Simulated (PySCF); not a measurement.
Al(Cl)(Me)(OSiH3) (CH6AlClOSi), SMILES [CH3][Al]([Cl])[O][SiH3].

Geometry optimised at B3LYP-D3(BJ)/def2-SVP. The structure was generated by enumeration; whether it is a known compound was not checked. Other conformers were not sampled.

The numbers are results of B3LYP-D3(BJ)/def2-SVP in PySCF, not measurements.

Frequencies are harmonic and unscaled.

A small imaginary wavenumber (i) marks a very flat motion, where grid noise or a shallow saddle decides the sign.

Computed normal modes with their intensities:
| mode | ν (cm⁻¹) | IR (km/mol) | Raman (Å⁴/amu) | depolarisation | moving atoms (share of kinetic energy) |
|---|---|---|---|---|---|
| 1 | 16i | 0.0 | 0.0 | – | H 99 % |
| 2 | 10i | 0.1 | 0.1 | 0.75 | H 96 % |
| 3 | 38 | 0.8 | 0.2 | 0.71 | Si 29 %, Cl 25 %, O 20 %, H 15 % |
| 4 | 78 | 0.2 | 0.2 | 0.75 | O 55 %, H 18 %, Si 9 %, C 9 % |
| 5 | 151 | 5.0 | 2.0 | 0.75 | C 35 %, H 26 %, Cl 19 %, Si 9 % |
| 6 | 220 | 26.1 | 0.1 | 0.75 | Al 58 %, O 18 %, H 16 % |
| 7 | 222 | 20.2 | 2.4 | 0.74 | O 54 %, Cl 18 %, Al 12 %, C 8 % |
| 8 | 422 | 14.4 | 17.4 | 0.09 | Cl 34 %, C 24 %, Si 20 %, Al 10 %, H 9 % |
| 9 | 584 | 34.3 | 6.0 | 0.57 | Al 44 %, H 21 %, Si 16 %, Cl 14 % |
| 10 | 666 | 46.6 | 0.5 | 0.75 | H 76 %, C 18 % |
| 11 | 699 | 55.8 | 3.8 | 0.30 | Al 47 %, C 32 %, H 13 % |
| 12 | 725 | 58.4 | 2.1 | 0.56 | H 68 %, C 14 %, Al 14 % |
| 13 | 740 | 137.5 | 11.5 | 0.67 | H 76 %, O 8 % |
| 14 | 744 | 69.8 | 9.5 | 0.75 | H 84 %, Si 9 % |
| 15 | 961 | 86.5 | 24.9 | 0.75 | H 96 % |
| 16 | 961 | 87.4 | 25.5 | 0.74 | H 96 % |
| 17 | 1004 | 500.3 | 16.5 | 0.75 | H 84 %, Si 14 % |
| 18 | 1122 | 452.0 | 1.5 | 0.72 | O 75 %, Al 11 % |
| 19 | 1222 | 32.3 | 3.4 | 0.01 | H 78 %, C 21 % |
| 20 | 1426 | 1.1 | 12.0 | 0.74 | H 96 % |
| 21 | 1428 | 2.1 | 8.7 | 0.75 | H 95 % |
| 22 | 2217 | 155.3 | 83.3 | 0.68 | H 96 % |
| 23 | 2219 | 165.1 | 94.2 | 0.75 | H 96 % |
| 24 | 2224 | 93.5 | 229.9 | 0.02 | H 99 % |
| 25 | 3026 | 1.6 | 134.1 | 0.00 | H 97 % |
| 26 | 3109 | 2.6 | 98.0 | 0.75 | H 91 %, C 9 % |
| 27 | 3131 | 4.1 | 95.2 | 0.74 | H 91 %, C 9 % |
